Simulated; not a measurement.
The fermium ion Fm+, configuration [Rn] 5f12 7p1 (not the ground configuration).

Calculated with a radial shooting solver on a logarithmic mesh with Libxc functionals: Dirac Kohn-Sham, PBE, spin-unpolarised, spherical densities, finite nucleus; open shells are shared between the two j in proportion to 2j + 1; Fermi nuclear charge, rms radius 5.89 fm (estimated from 0.836 A^(1/3) + 0.57 fm).

Energy parts (hartree):
total: -34880.7481
kinetic: 44890.2397
electron-nucleus: -92040.1272
Hartree: 12829.8383
exchange-correlation: -560.6989

Orbitals (lengths in bohr, moments of r in powers of bohr; <r^-3> diverges for s and p1/2; r(max) is where P^2 peaks):
\begin{tabular}{lrrrrrr}
orbital & occ. & eigenvalue (hartree) & <r^-3> & r(max) & <r> & <1/r> \\ \hline
1s1/2 & 2 & -5223.744 & - & 0.006922 & 0.01201 & 143.4 \\
2s1/2 & 2 & -1008.181 & - & 0.04254 & 0.04948 & 37.02 \\
2p1/2 & 2 & -976.5795 & - & 0.02952 & 0.03950 & 37.10 \\
2p3/2 & 4 & -761.7364 & 48060 & 0.03955 & 0.05089 & 25.12 \\
3s1/2 & 2 & -261.2548 & - & 0.1207 & 0.1294 & 13.32 \\
3p1/2 & 2 & -246.4444 & - & 0.1110 & 0.1208 & 13.26 \\
3p3/2 & 4 & -195.8710 & 12370 & 0.1307 & 0.1412 & 10.07 \\
3d3/2 & 4 & -172.5178 & 2221 & 0.09983 & 0.1211 & 9.977 \\
3d5/2 & 6 & -162.7996 & 1620 & 0.1049 & 0.1270 & 9.396 \\
4s1/2 & 2 & -69.83686 & - & 0.2676 & 0.2792 & 5.717 \\
4p1/2 & 2 & -62.91515 & - & 0.2626 & 0.2760 & 5.613 \\
4p3/2 & 4 & -49.18717 & 3419 & 0.2998 & 0.3147 & 4.524 \\
4d3/2 & 4 & -38.24612 & 586.6 & 0.2864 & 0.3084 & 4.352 \\
4d5/2 & 6 & -35.80852 & 414.9 & 0.2967 & 0.3195 & 4.147 \\
4f5/2 & 6 & -21.39103 & 107.6 & 0.2476 & 0.3022 & 3.909 \\
4f7/2 & 8 & -20.71403 & 99.50 & 0.2520 & 0.3075 & 3.832 \\
5s1/2 & 2 & -16.23508 & - & 0.5444 & 0.5676 & 2.595 \\
5p1/2 & 2 & -13.36933 & - & 0.5551 & 0.5843 & 2.485 \\
5p3/2 & 4 & -9.81693 & 878.8 & 0.6292 & 0.6659 & 2.066 \\
5d3/2 & 4 & -5.61848 & 129.2 & 0.6659 & 0.7282 & 1.847 \\
5d5/2 & 6 & -5.09333 & 89.51 & 0.6891 & 0.7562 & 1.764 \\
6s1/2 & 2 & -2.49889 & - & 1.144 & 1.256 & 1.074 \\
6p1/2 & 2 & -1.64948 & - & 1.239 & 1.400 & 0.9509 \\
6p3/2 & 4 & -1.11032 & 122.0 & 1.460 & 1.681 & 0.7665 \\
5f5/2 & 5.14286 & -0.53093 & 12.16 & 0.8176 & 1.095 & 1.232 \\
5f7/2 & 6.85714 & -0.45872 & 10.78 & 0.8354 & 1.139 & 1.189 \\
7p1/2 & 0.333333 & -0.25497 & - & 3.744 & 4.321 & 0.2864 \\
7p3/2 & 0.666667 & -0.21215 & 10.43 & 4.471 & 5.018 & 0.2445 \\
\end{tabular}

The highest occupied level is 7p3/2 at -5.773 eV. Summed over all electrons, <r^2> = 78.89 bohr^2, which gives a Langevin (diamagnetic) susceptibility term of -62.5 x 10^-6 cm^3/mol. The electron density at the nucleus is 1.218e+07 e/bohr^3. The density falls to 0.001 e/bohr^3 at r = 4.66 bohr.

The calculation behind this took 0.28 s of wall time on one thread (processor not recorded).
